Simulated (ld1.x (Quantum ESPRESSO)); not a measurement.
## Building the RRKJ potential for manganese (PBE, scalar-relativistic).

Input for ld1.x (Quantum ESPRESSO) 7.5:

```
&input
   title='Mn', zed=25., rel=1, dft='PBE', iswitch=3,
   config='[Ar] 3d5 4s1 4p0',
   nld=3, rlderiv=1.90, eminld=-7.0, emaxld=5.0, deld=0.02
 /
 &inputp
   pseudotype=2, tm=.false., rho0=0.01, lloc=0,
   nlcc=.false.,
   file_pseudopw='Mn.UPF', file_wfcaegen='ae.wfc', file_wfcncgen='nc.wfc', file_beta='beta', file_chi='chi'
 /
3
3P  2  1   6.00   0.00  1.05  1.05  0.0
3D  3  2   5.00   0.00  1.55  1.55  0.0
4S  1  0   1.00   0.00  1.75  1.75  0.0
 &test
   configts(1)='3p6 3d5 4s1 4p0'
 /
```

Command:

```bash
ld1.x < Mn.in > Mn.out
```

The program printed (shortened: banner, matrices, multipoles, cross overlaps and the repeated all-electron block are left out):

```
Program LD1 v.7.5
     --------------------------- All-electron run ----------------------------

     Mn
     scalar relativistic calculation

     atomic number is 25.00
     dft =PBE   lsd =0 sic =0 latt =0  beta=0.20 tr2=1.0E-14
     Exchange-correlation= PBE
                           (   1   4   3   4   0   0   0)
     mesh =1187 r(mesh) = 100.09544 a.u. xmin = -7.00 dx = 0.01250
     1 Ry =  13.60569312 eV, c = 137.03599908

     n l     nl                  e(Ry)          e(Ha)          e(eV)
     1 0     1S 1( 2.00)      -473.1729      -236.5865     -6437.8457
     2 0     2S 1( 2.00)       -55.2754       -27.6377      -752.0600
     2 1     2P 1( 6.00)       -46.9154       -23.4577      -638.3161
     3 0     3S 1( 2.00)        -6.9164        -3.4582       -94.1030
     3 1     3P 1( 6.00)        -4.6179        -2.3090       -62.8298
     3 2     3D 1( 5.00)        -1.0957        -0.5478       -14.9077
     4 0     4S 1( 1.00)        -0.8730        -0.4365       -11.8775
     4 1     4P 1( 0.00)        -0.5287        -0.2643        -7.1932

     final scf error:  6.6E-15 reached in  30 iterations

     Etot =   -2315.975618 Ry,   -1157.987809 Ha,  -31510.453542 eV

     Ekin =    2341.567003 Ry,    1170.783502 Ha,   31858.642071 eV
     Encl =   -5514.471842 Ry,   -2757.235921 Ha,  -75028.211618 eV
     Eh   =     960.417154 Ry,     480.208577 Ha,   13067.141067 eV
     Exc  =    -103.487933 Ry,     -51.743967 Ha,   -1408.025062 eV

     normalization and overlap integrals

     s(1S/1S) =  1.000000  <r> =   0.0609  <r2> =    0.0050  r(max) =   0.0400
     s(2S/2S) =  1.000000  <r> =   0.2794  <r2> =    0.0922  r(max) =   0.2331
     s(2P/2P) =  1.000000  <r> =   0.2471  <r2> =    0.0751  r(max) =   0.1885
     s(3S/3S) =  1.000000  <r> =   0.8519  <r2> =    0.8379  r(max) =   0.7361
     s(3P/3P) =  1.000000  <r> =   0.9046  <r2> =    0.9652  r(max) =   0.7547
     s(3D/3D) =  1.000000  <r> =   1.1868  <r2> =    1.8607  r(max) =   0.7642
     s(4S/4S) =  1.000000  <r> =   2.8083  <r2> =    9.0199  r(max) =   2.3836
     s(4P/4P) =  1.000000  <r> =   3.5456  <r2> =   14.4751  r(max) =   2.9480

     ------------------------ End of All-electron run ------------------------

     --------------------- Generating NC pseudopotential ---------------------

      Generating local pot.: lloc=0, matching radius rcloc =   1.7500

      Wfc   3P  rcut= 1.058  Estimated cut-off energy=      159.47 Ry
      This function has    0 nodes for 0 < r <    1.058

      Wfc   3D  rcut= 1.539  Estimated cut-off energy=       98.88 Ry
      This function has    0 nodes for 0 < r <    1.539

     ------------------- End of pseudopotential generation -------------------

     Computing logarithmic derivative in   1.89154
     Computing logarithmic derivative in   1.89154
     Computing the partial wave expansion
       no projector for channel:   0
     R is outside the sphere for l=    1 j= 0.00
     R is outside the sphere for l=    2 j= 0.00

     ---------------------- Testing the pseudopotential ----------------------

     Mn
     scalar relativistic calculation

     atomic number is 25.00   valence charge is 13.00
     dft =PBE   lsd =0 sic =0 latt =0  beta=0.20 tr2=1.0E-14
     mesh =1187 r(mesh) = 100.09544 xmin = -7.00 dx = 0.01250

     n l     nl             e AE (Ry)        e PS (Ry)    De AE-PS (Ry)
     2 1     3P   1( 6.00)       -4.61791       -4.61791       -0.00000
     3 2     3D   1( 5.00)       -1.09569       -1.09569        0.00000
     1 0     4S   1( 1.00)       -0.87298       -0.87298       -0.00000
     3 1     4P   1( 0.00)       -0.52869       -0.46400       -0.06469  !

     eps = 5.6E-15  iter = 29

     Etot =   -2315.975618 Ry,   -1157.987809 Ha,  -31510.453542 eV
     Etotps =  -143.723317 Ry,     -71.861658 Ha,   -1955.455344 eV

     Ekin =      88.629785 Ry,      44.314892 Ha,    1205.869655 eV
     Encl =    -212.151561 Ry,    -106.075781 Ha,   -2886.469035 eV
     Ehrt =     114.786788 Ry,      57.393394 Ha,    1561.753808 eV
     Ecxc =     -17.189484 Ry,      -8.594742 Ha,    -233.874848 eV
     Epseu=    -117.798844 Ry,     -58.899422 Ha,   -1602.734924 eV

     ---------------------- End of pseudopotential test ----------------------
```

Generation and configuration tests took about 2 s on one core of a shared server CPU.

Transferability test of the new file with ld1.x, input:

```
&input
   title='Mn', zed=25., rel=1, dft='PBE', iswitch=2,
   config='[Ar] 3d5 4s1 4p0'
 /
 &test
   file_pseudo='Mn.UPF', nconf=8,
   configts(1)='3p6 3d5 4s1 4p0',
   configts(2)='3p6 3d5 4s2 4p0',
   configts(3)='3p6 3d5 4s0 4p0',
   configts(4)='3p6 3d4 4s0 4p0',
   configts(5)='3p6 3d5 4s0 4p1',
   configts(6)='3p6 3d4 4s2 4p1',
   configts(7)='3p6 3d3 4s0 4p0',
   configts(8)='3p6 3d5 4s0 4p2'
 /
```

```bash
ld1.x < Mn.test.in > Mn.test.out
```

Pseudopotential blocks of its output, shortened (energy terms left out; the distinct warnings before each block abridged to one line each):

```
     Warning: n=2, l=1 expected 0 nodes, found 1
     ---------------------- Testing the pseudopotential ----------------------

     n l     nl             e AE (Ry)        e PS (Ry)    De AE-PS (Ry)
     2 1     3P   1( 6.00)       -4.61791       -4.61791       -0.00000
     3 2     3D   1( 5.00)       -1.09569       -1.09569        0.00000
     1 0     4S   1( 1.00)       -0.87298       -0.87298       -0.00000
     3 1     4P   1( 0.00)       -0.52869       -0.46400       -0.06469  !

     eps = 9.7E-15  iter =147

     Etot =   -2315.975618 Ry,   -1157.987809 Ha,  -31510.453542 eV
     Etotps =  -143.723317 Ry,     -71.861658 Ha,   -1955.455344 eV

     ---------------------- End of pseudopotential test ----------------------

          ---------------------- Testing the pseudopotential ----------------------

     n l     nl             e AE (Ry)        e PS (Ry)    De AE-PS (Ry)
     2 1     3P   1( 6.00)       -4.01252       -4.01755        0.00503  !
     3 2     3D   1( 5.00)       -0.49765       -0.49986        0.00220
     1 0     4S   1( 2.00)       -0.37535       -0.37574        0.00039
     3 1     4P   1( 0.00)       -0.10072       -0.06955       -0.03118  !

     eps = 5.9E-15  iter = 35

     Etot =   -2316.594182 Ry,   -1158.297091 Ha,  -31518.869530 eV
     Etotps =  -144.342184 Ry,     -72.171092 Ha,   -1963.875463 eV
     dEtot_ae =      -0.618564 Ry
     dEtot_ps =      -0.618867 Ry,   Delta E=       0.000304 Ry

     ---------------------- End of pseudopotential test ----------------------

          ---------------------- Testing the pseudopotential ----------------------

     n l     nl             e AE (Ry)        e PS (Ry)    De AE-PS (Ry)
     2 1     3P   1( 6.00)       -5.32345       -5.32050       -0.00295
     3 2     3D   1( 5.00)       -1.78734       -1.78693       -0.00041
     1 0     4S   1( 0.00)       -1.42860       -1.42806       -0.00055
     3 1     4P   1( 0.00)       -1.02115       -0.91519       -0.10596  !

     eps = 4.3E-16  iter = 12

     Etot =   -2314.829120 Ry,   -1157.414560 Ha,  -31494.854637 eV
     Etotps =  -142.577088 Ry,     -71.288544 Ha,   -1939.860104 eV
     dEtot_ae =       1.146498 Ry
     dEtot_ps =       1.146229 Ry,   Delta E=       0.000269 Ry

     ---------------------- End of pseudopotential test ----------------------

          ---------------------- Testing the pseudopotential ----------------------

     n l     nl             e AE (Ry)        e PS (Ry)    De AE-PS (Ry)
     2 1     3P   1( 6.00)       -6.63637       -6.68492        0.04855  !
     3 2     3D   1( 4.00)       -3.02839       -3.05362        0.02523  !
     1 0     4S   1( 0.00)       -2.21721       -2.23280        0.01559  !
     3 1     4P   1( 0.00)       -1.72124       -1.53106       -0.19017  !

     eps = 3.3E-17  iter = 10

     Etot =   -2312.438988 Ry,   -1156.219494 Ha,  -31462.335241 eV
     Etotps =  -140.173831 Ry,     -70.086916 Ha,   -1907.162133 eV
     dEtot_ae =       3.536630 Ry
     dEtot_ps =       3.549486 Ry,   Delta E=      -0.012856 Ry

     ---------------------- End of pseudopotential test ----------------------

          ---------------------- Testing the pseudopotential ----------------------

     n l     nl             e AE (Ry)        e PS (Ry)    De AE-PS (Ry)
     2 1     3P   1( 6.00)       -4.72143       -4.77969        0.05825  !
     3 2     3D   1( 5.00)       -1.19349       -1.24968        0.05619  !
     1 0     4S   1( 0.00)       -0.93310       -0.96584        0.03274  !
     3 1     4P   1( 1.00)       -0.58061       -0.53722       -0.04339  !

     eps = 2.5E-15  iter = 14

     Etot =   -2315.627226 Ry,   -1157.813613 Ha,  -31505.713420 eV
     Etotps =  -143.304443 Ry,     -71.652222 Ha,   -1949.756281 eV
     dEtot_ae =       0.348393 Ry
     dEtot_ps =       0.418873 Ry,   Delta E=      -0.070481 Ry

     ---------------------- End of pseudopotential test ----------------------

          Warning: n=3, l=2 expected 0 nodes, found 1
     ---------------------- Testing the pseudopotential ----------------------

     n l     nl             e AE (Ry)        e PS (Ry)    De AE-PS (Ry)
     2 1     3P   1( 6.00)       -4.53200       -4.62777        0.09577  !
     3 2     3D   1( 4.00)       -0.95515       -1.02686        0.07171  !
     1 0     4S   1( 2.00)       -0.52826       -0.56518        0.03693  !
     3 1     4P   1( 1.00)       -0.19277       -0.15892       -0.03386  !

     eps = 6.8E-15  iter = 35

     Etot =   -2316.020807 Ry,   -1158.010403 Ha,  -31511.068361 eV
     Etotps =  -143.700484 Ry,     -71.850242 Ha,   -1955.144693 eV
     dEtot_ae =      -0.045188 Ry
     dEtot_ps =       0.022832 Ry,   Delta E=      -0.068021 Ry

     ---------------------- End of pseudopotential test ----------------------

          ---------------------- Testing the pseudopotential ----------------------

     n l     nl             e AE (Ry)        e PS (Ry)    De AE-PS (Ry)
     2 1     3P   1( 6.00)       -8.13237       -8.22004        0.08767  !
     3 2     3D   1( 3.00)       -4.46327       -4.48951        0.02624  !
     1 0     4S   1( 0.00)       -3.10609       -3.19932        0.09323  !
     3 1     4P   1( 0.00)       -2.53034       -2.22607       -0.30426  !

     eps = 1.7E-15  iter =  9

     Etot =   -2308.708065 Ry,   -1154.354033 Ha,  -31411.573444 eV
     Etotps =  -136.413755 Ry,     -68.206878 Ha,   -1856.003690 eV
     dEtot_ae =       7.267553 Ry
     dEtot_ps =       7.309562 Ry,   Delta E=      -0.042009 Ry

     ---------------------- End of pseudopotential test ----------------------

          ---------------------- Testing the pseudopotential ----------------------

     n l     nl             e AE (Ry)        e PS (Ry)    De AE-PS (Ry)
     2 1     3P   1( 6.00)       -4.23785       -4.33439        0.09654  !
     3 2     3D   1( 5.00)       -0.71261       -0.80520        0.09259  !
     1 0     4S   1( 0.00)       -0.50652       -0.56034        0.05383  !
     3 1     4P   1( 2.00)       -0.20048       -0.19193       -0.00856  !

     eps = 8.1E-15  iter = 21

     Etot =   -2316.011362 Ry,   -1158.005681 Ha,  -31510.939855 eV
     Etotps =  -143.664272 Ry,     -71.832136 Ha,   -1954.652001 eV
     dEtot_ae =      -0.035743 Ry
     dEtot_ps =       0.059045 Ry,   Delta E=      -0.094788 Ry

     ---------------------- End of pseudopotential test ----------------------
```
